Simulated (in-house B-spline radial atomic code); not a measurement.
# Response and correlation of Md LXXXVIII (Md87+)

Closed shell [Ne] 3s2 (3p1/2)2. Computed with a B-spline radial code for spherical atoms: Dirac-Hartree-Fock, relativistic RPA (time-dependent Dirac-Hartree-Fock) for the response and second-order many-body perturbation theory for correlation, no-pair Dirac-Coulomb Hamiltonian, finite nucleus.

The shells are closed in jj coupling only; the real ground state mixes other jj configurations.

```csv
"multipole (bohr³, bohr⁵, bohr⁷)",uncoupled,coupled RPA
dipole,0.00031046,0.00031204
quadrupole,3.9999e-06,4.2164e-06
octupole,4.8758e-08,?
```

What is the coupled octupole polarisability?

5.0179e-08 atomic units, +3 % against the uncoupled value.

Which subshells carry the dipole polarisability?

3s1/2 56.1 %, 3p1/2 41.3 %, 2p3/2 2.0 %.

What does the dipole shielding factor come to?

The dipole shielding factor is 0.139, against the exact N/Z = 14/101 = 0.139 of the non-relativistic theorem.

Dipole polarisability at imaginary frequency:

```
u (Eh)  α(iu) (bohr³)
     0       0.000312
  41.3      0.0002482
   124      0.0001037
   248      4.435e-05
   413      2.349e-05
   826      9.468e-06
  1650      3.278e-06
  4130      6.406e-07
```

What dispersion coefficients follow for two such ions (the dispersion part alone)?

C6 = (3/π)∫α(iu)²du = 6.433e-06 hartree·bohr⁶ and C8 = 4.889e-07 hartree·bohr⁸.

Lowest J = 1 odd-parity excitations:

```
energy (eV)  oscillator strength  leading channel  weight
     2019.7                0.142     3s1/2 → p3/2   0.709
     2107.2                 1.56     3p1/2 → d3/2   0.716
     6685.2               0.0689     3p1/2 → s1/2   0.999
     7094.6                0.295     3s1/2 → p1/2   0.998
     7641.1                 0.43     3p1/2 → d3/2   0.999
     7796.9                0.113     3s1/2 → p3/2     1.0
     9710.6               0.0166     3p1/2 → s1/2     1.0
      10057               0.0852     3s1/2 → p1/2   0.994
```

Second-order correlation energy by the highest angular momentum of the excited pair (hartree): s -0.04107, p -0.2585, d -0.3685, f -0.08447, g -0.02827, h -0.0105, i -0.004751, k -0.002454.

What is the second-order correlation energy at the partial-wave limit?

The listed waves sum to -0.79849 hartree; extrapolating the increments as (l + 1/2)⁻⁴ gives -0.80351 hartree, -1.56 eV per electron.

Run time: the run behind this took 1.3 s (wall time) on one thread (processor not recorded).
